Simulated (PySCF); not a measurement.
# Computed structure and properties of [Ac(H2CO)]3+

System: [Ac(H2CO)]3+ (singlet); start: template (C2v). Method: PySCF 2.14.0, RKS PBE0, Ac Stuttgart RSC 1997 with ECP60, O def2-SVP, C def2-SVP, H def2-SVP; non-relativistic Hamiltonian with scalar-relativistic core potentials where named; density fitting; no spin-orbit coupling.

Input of the relaxation:

```python
mol = gto.M(atom='''
Ac     0.00000     0.00000    -0.37580
O      0.00000     0.00000     2.23420
C      0.00000     0.00000     3.45420
H      0.94000    -0.00000     4.03420
H     -0.94000     0.00000     4.03420''',
    basis={'Ac': 'Stuttgart RSC 1997', 'O': 'def2-SVP', 'C': 'def2-SVP', 'H': 'def2-SVP'},
    ecp={'Ac': 'Stuttgart RSC 1997'},
    charge=3, spin=0)
mf = dft.RKS(mol, xc='PBE0')
mf.grids.atom_grid = (50, 194)  # f atoms: unpruned, at least (60, 302)
mf = mf.density_fit()  # fitting sets: Ac AutoAux, O def2-universal-JKFIT, C def2-universal-JKFIT, H def2-universal-JKFIT
mf.conv_tol = 1e-08; mf.max_cycle = 55
mf.kernel(dm0)  # dm0: converged density of the start geometry
# quasi-Newton relaxation in Cartesian coordinates to a largest gradient under 0.00045 Eh/bohr, steps kept in the point group
```

Run from Python with OMP_NUM_THREADS=2; the lines above give its settings. Where DIIS fails, smearing, a level shift and second-order steps follow.
It took 34 s on 2 threads of Arm Neoverse V1, with other jobs on the host, from the converged density of the start.

Course of the relaxation:

```csv
step,energy above end (eV),largest force component within the symmetry (eV/Å)
0,0.4890,3.922
1,0.2430,1.907
2,0.0298,1.882
3,0.0046,0.449
4,0.0000,0.030
5,0.0000,0.008
```

Relaxed geometry (C2v):

```xyz
5

Ac    0.0000    0.0000   -0.1283
O     0.0000    0.0000    2.1587
C     0.0000    0.0000    3.4182
H     0.9659    0.0000    3.9662
H    -0.9659    0.0000    3.9662
```

```csv
contact,Å
Ac1–O2 (H2CO),2.287
```

On the finer grid (75, 302):

```json
{
  "HOMO": "-23.96 eV",
  "LUMO": "-17.59 eV",
  "Dipole about the centre of mass": "5.27 D",
  "Set of Mulliken populations of Ac1 outside the core potential": "s 4.04, p 12.02, d 10.30, f 0.12",
  "D3(BJ) dispersion energy (not in the energies)": "-0.093 eV"
}
```

```tsv
atom	Mulliken (e)	Löwdin (e)	spin (e)
Ac1	2.53	2.32	0.00
O2	-0.41	-0.08	0.00
C3	0.39	0.51	0.00
H4	0.25	0.13	0.00
H5	0.25	0.13	0.00
```

On the grid (50, 194), as all that follows. Harmonic modes: a minimum; lowest 244 cm⁻¹ (negative: unstable), highest 3187 cm⁻¹, zero-point energy 0.782 eV.

Taking off one H2CO (charge 0, singlet; the rest: singlet) in vacuum, both parts rigid, costs 5.10 eV; the small basis without counterpoise inflates it. Parting with an electron moved from the ligand to the metal can be far cheaper, even downhill.

Rigid scan of H2CO along the line from its metal:

distance to O2 (Å), energy (eV) and a bar:
```
     1.99      0.970 ##############################
     2.09      0.373 ############
     2.19      0.081 ###
     2.29      0.000 
     2.39      0.060 ##
     2.49      0.211 #######
     2.69      0.651 ####################
```

One start shape was tried, so this needn't be the lowest isomer.
